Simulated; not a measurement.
Q: Method: scalar-relativistic Kohn-Sham, PBE, spin-polarised, spherical densities, finite nucleus; open shells are filled with parallel spins first (spin-orbit coupling, left out, can overturn this in heavy ions); Fermi nuclear charge, rms radius of each element as measured or else 0.836 A^(1/3) + 0.57 fm; computed with a radial shooting solver on a logarithmic mesh with Libxc functionals. Response by self-consistent Sternheimer equations with the Hartree and adiabatic LDA kernel, the relativistic mass of each level held fixed and spin-orbit coupling left out. For heavy and open-shell atoms this level of theory can miss by tens of per cent. Rank Os+, Ra3+, Lr, Se2+ (NIST ground configurations) by static dipole polarisability, largest first.

A: Lr 158.4, Os+ 26.60, Ra3+ 10.53, Se2+ 9.178 bohr^3.

Cost: 4 timed runs behind this took 3.2 to 6.5 s of wall time each, on one thread (processor not recorded).
